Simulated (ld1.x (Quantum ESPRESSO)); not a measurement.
## Building the RRKJ potential for V (Z = 23) (PBE, scalar-relativistic).

V, norm-conserving RRKJ (Kleinman–Bylander form), made with ld1.x (Quantum ESPRESSO) 7.5 (PBE, scalar-relativistic). Core [Ne], reference 3s2 3p6 3d3 4s1 4p0 (charge +1). Waves: 3s (bound): rc 1.35 bohr; 3p (bound): rc 1.35 bohr; 3d (bound): rc 1.15 bohr. Local part: all-electron potential smoothed inside 1.10 bohr (lloc = -2). Core correction: Bessel-smoothed model core, default radius (core density twice the valence density). rho0 = 0.01.

Occupied shells without a wave of their own: 4s. They enter only through the test configuration that unscreens the potential, and ld1.x also counts them in the model core charge.

All-electron outer shells of the reference configuration (PBE, scalar-relativistic, ld1.x):

```tsv
shell	level (eV)	outermost node (bohr)	outermost maximum (bohr)
2p	-510.70	–	0.21
3s	-77.83	0.38	0.82
3p	-51.65	0.35	0.84
3d	-12.63	–	0.90
4s	-10.90	1.17	2.59
4p	-6.83	1.29	3.20
```

What the tests gave:

- Cutoffs needed: 110 Ry and 140 Ry (the cutoffs (Ry, on a coarse ladder) from which the occupation-weighted sum of valence levels, in a spherical-Bessel basis at the reference potential, stays within 10 and 1 mRy of its value at 400 Ry)
- Ghost test: no extra level below or beside the all-electron valence levels (s, p, d, f tested) (spherical-Bessel basis up to 400 Ry, 20 bohr box)
- Largest excitation error: -180 meV (all-electron minus pseudo) for 3s2 3p6 3d2 4s0 4p0, out of 7 test configurations

ld1.x takes every shell without a wave as core, so the model core holds the 4s electrons as well and exchange and correlation see them twice. This cancels in the reference configuration, but the file is broken for other ones, and its errors say nothing about a proper core correction.

Generation and tests took about 2.5 s on one core of a shared server CPU.
